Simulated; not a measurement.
Results of a calculation; reference values are marked as such.
Q: Coulomb parameter of the 3d shell of the titanium ion Ti2+ in the model configuration [Ar] 3d1 4p1, as a second difference U = [E(n + 1) + E(n - 1) - 2 E(n)] / (1)^2 with all orbitals relaxed. "Bare": the charge of the atom changes with n. "Screened": the 4p shell takes up the change at fixed total charge, which measures U(3d,3d) + U(4p,4p) - 2 U(3d,4p). Level of theory: Dirac Kohn-Sham, LDA (Slater exchange, Perdew-Wang correlation), spin-unpolarised, spherical densities, finite nucleus; open shells are shared between the two j in proportion to 2j + 1; Fermi nuclear charge, rms radius 3.5921 fm (a radial shooting solver on a logarithmic mesh with Libxc functionals). Estimate both.

A: U(bare) = 14.833 eV, U(screened by 4p) = 4.307 eV.

Timing: 5 timed runs behind this took 0.1 to 0.13 s of wall time each (median 0.11 s), on one thread (processor not recorded).
